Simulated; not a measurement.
The numbers below are computed, except where a source is named.
Isoelectronic series with 35 electrons, all held in the configuration [Ar] 3d10 4s2 4p5, which need not be the ground one along the series. Level of theory: scalar-relativistic Kohn-Sham, r2SCAN, spin-unpolarised, spherical densities, finite nucleus; meta-GGA in the generalised Kohn-Sham scheme; Fermi nuclear charge, rms radius of each element as measured or else 0.836 A^(1/3) + 0.57 fm (a radial shooting solver on a logarithmic mesh with Libxc functionals). Total energies (hartree) and orbital eigenvalues (eV):

ion    E (hartree)         4p         4s
Br     -2606.83657    -8.1790   -20.9036
Sb16+  -6386.02569  -440.4299  -494.2782
Pr24+   -8976.2178  -834.0353  -916.7205
Ho32+  -12065.5188  -1345.000  -1466.820
Re40+  -15687.9745  -1975.875  -2152.496
Bi48+  -19888.2395  -2730.223  -2984.969
Pa56+  -24725.6873  -3612.484  -3979.752
Es64+  -30281.4110  -4627.976  -5158.539
Bh72+  -36669.2632  -5782.953  -6552.279
Mc80+  -44053.5490  -7084.697  -8206.011

Estimate the row of Tc8+.

Answer. E (hartree) -4269.13736; 4p -163.2944; 4s -194.7851.

Timing: 11 timed runs behind this took 0.07 to 0.1 s of wall time each (median 0.08 s), on one thread (processor not recorded).
